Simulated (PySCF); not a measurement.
H₅NSi₂, neutral, multiplicity 1. Atoms are numbered in the order given.

```xyz
8

Si    -0.7682     0.7984     0.0000
N      0.7555     1.5824     0.0000
H      0.8225     2.5914     0.0000
H      1.6689     1.1487     0.0000
Si     0.1411    -1.4375     0.0000
H      1.6381    -1.4626     0.0000
H     -0.3190    -2.2038    -1.1948
H     -0.3190    -2.2038     1.1948
```
Charge 0, spin multiplicity 1.

Geometry optimised at r2SCAN-D4/def2-TZVP. The values are those of a single conformer.

Method: HF/def2-TZVPD run with PySCF.

Mulliken values depend strongly on the basis, most of all with diffuse functions as here. ESP charges are fitted to the potential on shells at 1.4 to 2.0 van der Waals radii. Atomic charges (e):

```tsv
atom	IAO	Mulliken	ESP fit	meta-Löwdin
Si1	0.36	0.16	-0.17	[?]
N2	-0.82	-0.47	-0.49	[?]
H3	0.27	0.18	0.29	0.24
H4	0.27	0.22	0.24	0.23
Si5	0.42	0.01	0.72	0.32
H6	-0.18	-0.05	-0.20	[?]
H7	-0.16	-0.03	-0.20	[?]
H8	-0.16	-0.03	-0.20	[?]
```

### Question
Fill in the missing entries. (An estimate is asked for; the answer gives what the named calculation found.)

### Answer

- Si1, meta-Löwdin: 0.30
- N2, meta-Löwdin: -0.69
- H6, meta-Löwdin: -0.14
- H7, meta-Löwdin: -0.13
- H8, meta-Löwdin: -0.13
